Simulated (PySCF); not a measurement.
Level of theory: PBE-D3(BJ)/def2-TZVP // PBE-D3(BJ)/def2-SVP (PySCF). Isolated molecules, 0 K electronic values unless said otherwise. One relaxed conformer stands for a flexible species; it need not be the lowest. 

Reference species: [Cd(NH2)(N(CH3)2)] (neutral, multiplicity 1).

```
Property                                                        Value
------------------------------------------------------------  -------
mean distance from the central atom to its bonded neighbours  2.017 Å
HOMO–LUMO gap                                                 2.82 eV
coordination number                                                 2
```

Changed species: [Cd(NH2)2] (Y = NH2; the reference has Y = N(CH3)2).

**Question.** Predict the effect on the mean distance from the central atom to its bonded neighbours, HOMO–LUMO gap and coordination number.

**Answer.** the mean distance from the central atom to its bonded neighbours rises by 0.005 Å, to 2.022 Å; the HOMO–LUMO gap rises by 1.09 eV, to 3.91 eV; the coordination number stays essentially unchanged.
